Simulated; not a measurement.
Values are calculated unless marked as measured or tabulated.
Species: the nickel ion Ni23+. Configuration: [He] 2s2 2p0.5 3d0.5 (fractional occupations, a model configuration). Level of theory: Dirac Kohn-Sham, BLYP, spin-unpolarised, spherical densities, finite nucleus; open shells are shared between the two j in proportion to 2j + 1; Fermi nuclear charge, rms radius 3.7757 fm (a radial shooting solver on a logarithmic mesh with Libxc functionals).

Spin-orbit splittings of the eigenvalues, e(l+1/2) - e(l-1/2), with zeta = 2 splitting/(2l+1) and mean radii in bohr:

shell  occ.  splitting (eV)  zeta (eV)  <r> j=l-1/2  <r> j=l+1/2
2p      0.5           22.32      14.88       0.1910       0.1936
3d      0.5           1.702     0.6807       0.4286       0.4299

Timing: the run behind this took 0.06 s (wall time) on one thread (processor not recorded).
